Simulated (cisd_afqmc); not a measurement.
Input (AFQMC/CISD/cc-pVDZ; cisd_afqmc is a phaseless AFQMC code with CISD trial states that reads the integrals written by the unnamed code):

Unnamed-code input:
```python
import cisd_afqmc

open("ham.yaml", "w").write("""\
crystal:
  periodic: [false, false, false]
  atoms:
    - {symbol: B, position_ang: [0.87904249, 0.00241019, 0.00169960]}
    - {symbol: B, position_ang: [-0.87904249, -0.00241019, -0.00169960]}
    - {symbol: H, position_ang: [-0.00266327, 0.97413916, -0.00396112]}
    - {symbol: H, position_ang: [1.45447647, 0.00820186, 1.03912348]}
    - {symbol: H, position_ang: [1.45850688, -0.00021494, -1.03349131]}
    - {symbol: H, position_ang: [0.00266327, -0.97413916, 0.00396112]}
    - {symbol: H, position_ang: [-1.45850688, 0.00021494, 1.03349131]}
    - {symbol: H, position_ang: [-1.45447647, -0.00820186, -1.03912348]}
basis:
  gaussian:
    orbitals: cc-pVDZ
magnetization: {spin_polarized: false}
correlation: {method: ccsd, electrons: outside_noble_gas, hamiltonian_folder: ham}
""")
rep = cisd_afqmc.dft("ham.yaml")
e_ccsd = rep["correlation"]["coupled_cluster"]["energy"]["hartree"]
out = cisd_afqmc.run("ham", e_ccsd, trial="CISD", walkers=100, populations=8, threads=8, dt=0.005, steps=40, early=24, settle=10, least=32,
    cut=5e-5, rank_cut=2e-4, target=0.0004, seconds=1500, seed=1, memory=17280, gpu=False)
```

Output:

```
orbitals 56, occupied [6], factors 333 of 518, rank of the doubles 130 of 300
E(HF) = -52.815342
E(CCSD) on the cut factors = -53.072992, shift to the whole factors -0.000019
Energy of the trial state on the determinant = -53.072939
  tau behind 7.2 of longer steps, mean of the populations' last blocks
   2.0  -53.08009
   4.0  -53.08032
   6.0  -53.08057
   8.0  -53.07972
blocks 350 (0 outliers left out), error by blocks joined: 1: 0.00012, 2: 0.00016, 4: 0.00018, 8: 0.00021, 16: 0.00022
E(AFQMC/CISD) = -53.08002 +/- 0.00022
```

The two halves of the walk average -53.08047 and -53.07943 Eh, farther apart than the printed bar allows, so the bar may be too narrow.
